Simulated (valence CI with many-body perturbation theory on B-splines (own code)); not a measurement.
## Sensitivity of CI+MBPT for Db CI

Calculated by configuration interaction combined with many-body perturbation theory (CI+MBPT): three valence electrons over a frozen Dirac-Fock core [He], radial functions for each j: 6 s, 6 p, 5 d, 3 f, 1 g, with the one-electron correlation potential Σ1 (screened to all orders), the two-electron term Σ2, the three-electron term Σ3, Breit, model QED; selected single and double excitations, second order for the rest, scaled by the run's own slope (own B-spline code, finite nucleus).

The last digits are not significant, and no measured levels were compared; by estimate large intervals hold to a few tenths of a per cent, small ones and those within an open d or f shell to about a per cent.

The reference run has the lowest level (2s^2 2p1/2) J=1/2 and an ionisation energy of 44513.9 eV. Its largest variational space holds 3104 state functions.

Levels are named by their leading jj configuration (3d3/2^4 stands for four electrons in 3d with j = 3/2), which in mixed levels can hold well under half, so a name can repeat and another be missing. Letters in brackets count levels of one name in rising energy.

Changed runs:
A. core polarisation of operators on → off; Davidson tolerance 2e-05 → 0.001
B. selection threshold (hartree) 2e-08 → 1e-05
C. orbitals per symmetry with explicit Σ2 and valence Breit (the others get mean screening factors) 5 → 4
D. Davidson tolerance 2e-05 → 0.03 (bad on purpose)

Excitation energies of the reference run in Ry, and shifts in cm⁻¹:

```tsv
Level	Reference	A	B	C	D
(2s 2p1/2^2) J=1/2	37.0	0	0	+129	0
(2s^2 2p3/2) J=3/2	589.7	0	-1.3	-712	0
(2s 2p1/2 2p3/2) J=3/2 [a]	615.1	0	-1.2	-495	0
(2s 2p1/2 2p3/2) J=5/2	617.9	0	-1.4	-1482	0
(2s 2p1/2 2p3/2) J=3/2 [b]	627.8	0	-1.3	-1119	0
(2s 2p1/2 2p3/2) J=1/2	628.1	0	0	-1162	0
(2p1/2^2 2p3/2) J=3/2	665.1	0	-1.2	-270	0
(2s 2p3/2^2) J=5/2	1206.6	0	-1.5	-1445	0
(2s 2p3/2^2) J=1/2	1220.2	0	-0.1	-1143	0
(2s 2p3/2^2) J=3/2	1220.4	0	-1.5	-1396	0
(2p1/2 2p3/2^2) J=3/2	1248.2	0	-1.6	-1148	0
(2p1/2 2p3/2^2) J=5/2	1249.3	0	-1.8	-1491	0
Ionisation energy (eV)	44513.9	0	0	-0.11	0
```

No effect on these energies: A, D.

Time and hardware: 5 timed runs behind this took 5.9 to 6.9 s of wall time each (median 6.4 s), on one thread of Intel Xeon Platinum 8259CL (Skylake/Cascade Lake). The hosts were shared with other jobs, which can slow a run.
